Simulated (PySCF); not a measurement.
Spectrum to structure. Computed with TDDFT B3LYP/def2-SVPD, vertical, gas phase, core orbitals frozen in the response in PySCF 2.14.0, density-fitted response routines. Geometries: GFN2-xTB, one conformer each.

```tsv
state	E (eV)	λ (nm)	f
S1	4.24	292.6	0.0024
S2	4.57	271.4	0.044
S3	4.66	265.8	0.0000
S4	4.73	262.2	0.030
S5	5.42	228.7	0.019
S6	5.82	213.2	0.0010
S7	5.89	210.5	0.0049
S8	6.00	206.8	0.051
```

Triplets computed (Tamm–Dancoff): 3.94, 3.96, 4.22 eV.

Orbital energies (eV): HOMO-3 -8.68, HOMO-2 -8.36, HOMO-1 -6.73, HOMO -6.31, LUMO -1.07, LUMO+1 -1.05, LUMO+2 0.07.

Problem. Which candidate is it?
A. `COCCC(C)=S`
B. `C#CP1(=S)CC1`
C. `[SiH2](P[SiH2]SC)[SiH3]`

Solution. B. Its S1 lies at 4.24 eV; the nearest of the others has S1 at 4.99 eV. S1 is HOMO→LUMO+1 (98%). Löwdin shares by element: HOMO sulfur 65%, carbon 16% or more, phosphorus 15%; LUMO (one of a set within 0.03 eV) carbon 58% or more, phosphorus 18% (atoms not listed hold the other 24%). At the same level the other candidates give, for their lowest levels:
- `COCCC(C)=S`: 2.54 eV (f 0.000); 4.69 eV (f 0.007); 5.57 eV (f 0.045); 5.62 eV (f 0.237); 6.03 eV (f 0.016); T1 2.11 eV; HOMO -6.00, LUMO -2.07 eV
- `CS[SiH2]P[SiH2][SiH3]`: 4.99 eV (f 0.014); 5.30 eV (f 0.006); 5.38 eV (f 0.001); 5.59 eV (f 0.005); 5.66 eV (f 0.002); T1 4.74 eV; HOMO -6.56, LUMO -0.63 eV

Time and hardware: 3 timed runs behind this (TDDFT B3LYP/def2-SVPD; inputs of 11 to 17 atoms) took 17 to 78 s of wall time each, on one thread of Arm Neoverse N1 (where recorded). Some hosts were shared, so the times are rough.
